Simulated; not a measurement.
All-electron atom: Bh+ in [Rn] 5f12 6d6 7s2 (not the ground configuration).

Method: scalar-relativistic Kohn-Sham, PBEsol, spin-unpolarised, spherical densities, point nucleus; computed with a radial shooting solver on a logarithmic mesh with Libxc functionals.

Energy parts (eV):
part                       energy
total                 -1130814.46
kinetic                1459426.87
electron-nucleus      -2979354.51
Hartree                 405871.00
exchange-correlation    -16757.83

Orbitals (lengths in bohr, moments of r in powers of bohr; r(90%) holds 90 % of the orbital's charge):
orbital  occ.  eigenvalue (eV)  r(90%)       <r^4>
1s          2        -170765.8  0.0201   8.170e-08
2s          2        -34020.36  0.0704  0.00001028
2p          6        -26227.89  0.0725  0.00001161
3s          2        -9009.666   0.171   0.0003645
3p          6        -6919.358   0.187   0.0005123
3d         10        -5553.436   0.177   0.0004078
4s          2        -2518.634   0.355    0.006896
4p          6        -1842.299   0.397     0.01077
4d         10        -1321.983   0.419     0.01312
4f         14        -820.4561   0.415     0.01238
5s          2        -636.9299   0.695      0.1037
5p          6        -414.8263   0.804      0.1847
5d         10        -229.0680   0.930      0.3264
6s          2        -116.5658    1.45       1.964
6p          6         -58.9459    1.84       5.031
5f         12         -57.5655    1.22      0.9893
7s          2         -15.9866    3.71       82.31
6d          6         -15.3712    2.87       29.68

The highest occupied level is 6d at -15.371 eV. The density falls to 0.001 e/bohr^3 at r = 4.27 bohr.

The calculation behind this took 0.21 s on one thread (processor not recorded).
